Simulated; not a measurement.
Starting geometry of a relaxation: Mo(O)3 (intended: SMILES [O]=[Mo](=[O])=[O]), positions of Mo1 and O4 exchanged.

```xyz
4

Mo     1.1173    -0.0624     1.1264
O     -1.1489    -1.1017    -0.0297
O     -0.1712     1.3325    -0.8451
O      0.2027    -0.1683    -0.2516
```
Charge 0, spin multiplicity 1.

Method: B3LYP (VWN5)/def2-TZVP with def2 ECPs, restricted.

After 20 energy evaluations the energy has fallen by 996.8 kJ/mol and it rearranges. Against the start: Newly counted as bonds: Mo1–O2 (2.75 → 1.91 Å), Mo1–O3 (2.74 → 1.68 Å), O2–O4 (1.66 → 1.44 Å). The end point (Cs): minimum.

Final geometry:
Distances (Å): Mo1–O2 1.912, Mo1–O3 1.675, Mo1–O4 1.912, O2–O4 1.442; angles (°): O2–Mo1–O3 129.7, O2–Mo1–O4 44.3, O3–Mo1–O4 129.7, Mo1–O2–O4 67.8, Mo1–O4–O2 67.8.

Another start of this set ends 372.3 kJ/mol lower at this level (the intended structure, SMILES [O]=[Mo](=[O])=[O]; C3v). Bonds are judged by distance (1.2 times the sum of covalent radii, 1.32 for bridging hydrogen, 1.5 where pieces are held stiffly; atoms across a flat four-ring of two O, N, S or halogen bridges, and doubly bridged s-block atoms, are not joined).
